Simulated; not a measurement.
Consider the substitution at a C–C bond: `FCC=[Se]` + `BCS` → `BCSCF` + `C=[Se]`.

Computed with an electronic-structure code on PBE0-D4/def2-TZVP structures; ΔE is electronic, products minus reactants. CCSD(T)/CBS is the MP2 limit (def2-TZVPP, def2-QZVPP) plus CCSD(T) − MP2 in def2-TZVPP, frozen cores. DFT in def2-TZVPP. B3LYP here is the variant with VWN-RPA as its local correlation; programs differ in this. For Se outer-core shells are correlated without core-valence functions, which leaves a few kJ/mol of doubt a bond. Scalar relativity is left out up to krypton. One conformer a species, not always the lowest.

`FCC=[Se]`:

Z-matrix (Å, degrees):
```
C
C 1 1.480
F 1 1.362 2 114.1
H 1 1.100 2 108.9 3 121.8
H 1 1.100 2 108.9 3 -121.8
Se 2 1.745 1 127.2 3 0.0
H 2 1.091 1 112.7 3 180.0
```

`BCS`:

Z-matrix (Å, degrees):
```
C
S 1 1.811
B 1 1.548 2 119.2
H 1 1.103 2 109.6 3 -120.2
H 1 1.095 2 108.4 3 126.7
H 2 1.341 1 97.1 3 11.3
H 3 1.198 1 118.3 2 171.7
H 3 1.197 1 122.4 2 -10.8
```

`BCSCF`:

Z-matrix (Å, degrees):
```
C
S 1 1.799
B 1 1.551 2 115.0
H 1 1.096 2 111.3 3 -128.2
H 1 1.104 2 109.2 3 115.7
C 2 1.778 1 100.5 3 -174.0
H 3 1.195 1 122.2 2 13.0
H 3 1.196 1 118.2 2 -169.6
F 6 1.382 2 112.9 1 70.8
H 6 1.093 2 110.8 1 -49.7
H 6 1.092 2 107.0 1 -169.8
```

`C=[Se]`:

```xyz
4

C    -0.113    0.062   -0.074
Se    1.210   -0.662    0.795
H    -1.092   -0.409   -0.123
H    -0.005    1.009   -0.598
```

| level | ΔE (kJ/mol) | difference from CCSD(T)/CBS |
| --- | --- | --- |
| PBE-D4 | 9.6 | 3.6 |
| r2SCAN-D4 | 11.4 | 5.4 |
| PBE0-D4 | 11.4 | 5.4 |
| B3LYP-D4 | 9.4 | 3.4 |
| PBE | 10.0 | 4.0 |
| r2SCAN | 11.7 | 5.7 |
| PBE0 | 11.7 | 5.7 |
| B3LYP | 9.8 | 3.8 |
| HF/def2-TZVPP | 11.3 | 5.3 |
| MP2/def2-TZVPP | 8.8 | 2.8 |
| CCSD/def2-TZVPP | 9.2 | 3.2 |
| CCSD(T)/def2-TZVPP | 7.8 | 1.8 |
| MP2/def2-QZVPP | 7.7 | 1.7 |
| SCS-MP2/def2-QZVPP | 6.5 | 0.5 |
| HF/CBS(def2) | 11.0 | 5.0 |
| MP2/CBS(def2) | 7.0 | 1.0 |
| CCSD(T)/CBS | 6.0 | 0 |

Largest T1 diagnostic among the species: 0.015.

CCSD(T)/CBS has its own doubt, a few kJ/mol and more with outer-core shells, so smaller differences from it don't rank the levels.

Wall times of runs on species here (4 to 11 atoms): PBE-D4/def2-TZVPP single point (4 runs), 0.55 to 2.7 s each on 2 to 4 threads; B3LYP-D4/def2-TZVPP single point (4 runs), 0.7 to 4.2 s each on 2 to 4 threads; r2SCAN-D4/def2-TZVPP single point (4 runs), 1.2 to 6 s each on 2 to 4 threads; PBE0-D4/def2-TZVP relaxation (4 runs), 2.4 to 80 s each on 2 to 4 threads; CCSD(T)/def2-QZVPP single point, 33 s on 4 threads; PBE0-D4/def2-TZVP vibrational analysis (3 runs), 11 s to 1.8 min each on 2 to 4 threads. They ran on Arm Neoverse V1 or Arm Neoverse V2. The hosts were shared with other jobs. The program was a development build.
